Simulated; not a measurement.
Problem. The table gives one normalised radial function P(r) = r R(r) (large component) of Sg2+ in [Hg] 5f14 6p5 6d3 7s1 6f1 (r in bohr). Calculated with a radial shooting solver on a logarithmic mesh with Libxc functionals: Dirac Kohn-Sham, SOGGA, spin-unpolarised, spherical densities, finite nucleus; open shells are shared between the two j in proportion to 2j + 1; Fermi nuclear charge, rms radius 5.97 fm (estimated from 0.836 A^(1/3) + 0.57 fm).

r           P
0.001513   0.0000
0.00179    0.0000
0.002117   0.0000
0.002504   0.0000
0.002962   0.0000
0.003476   0.0000
0.004112   0.0000
0.004865   0.0000
0.005754   0.0000
0.006753   0.0001
0.007988   0.0001
0.00945    0.0003
0.01118    0.0005
0.01322    0.0009
0.01552    0.0016
0.01836    0.0028
0.02171    0.0050
0.02569    0.0089
0.03014    0.0149
0.03566    0.0254
0.04218    0.0421
0.0499     0.0683
0.05903    0.1074
0.06927    0.1602
0.08194    0.2346
0.09693    0.3283
0.1147     0.4354
0.1346     0.5370
0.1592     0.6206
0.1883     0.6498
0.2227     0.5922
0.2635     0.4252
0.3092     0.1635
0.3658    -0.1908
0.4327    -0.5693
0.5118    -0.8985
0.6006    -1.1061
0.7105    -1.1811
0.8405    -1.1181
0.9942    -0.9566
1.176     -0.7468
1.38      -0.5434
1.633     -0.3563
1.931     -0.2122
2.285     -0.1134
2.681     -0.0557
3.172     -0.0229
3.752     -0.0079
4.438     -0.0022
5.25      -0.0005
6.161     -0.0001
7.288     0.0000
8.621     0.0000
10.2      0.0000
11.97     0.0000
14.16     0.0000
16.75     0.0000

Which n and l does it have? It may be an empty orbital.

Solution. n = 5, l = 3: the number of nodes gives n - l - 1 = 1, the rise at small r points to l (this Dirac orbital starts outside the nucleus as r^gamma with gamma = sqrt((l + 1)^2 - (Z/c)^2) = 3.92; the j = 7/2 orbital of l + 1 starts with the same power, but with a smaller coefficient, and then steepens), and the extent must fit the shell. The curve is that of 5f7/2; the two j differ most near the nucleus, where j = l - 1/2 has the larger amplitude, and in heavy atoms j = l - 1/2 is also the more compact. 5f7/2: eigenvalue -54.490 eV, 1 radial node at r = 0.335 bohr, <r> = 0.868 bohr, 90 % of the charge inside 1.34 bohr.

Time and hardware: the calculation behind this needed 0.36 s of wall time on one thread (processor not recorded).
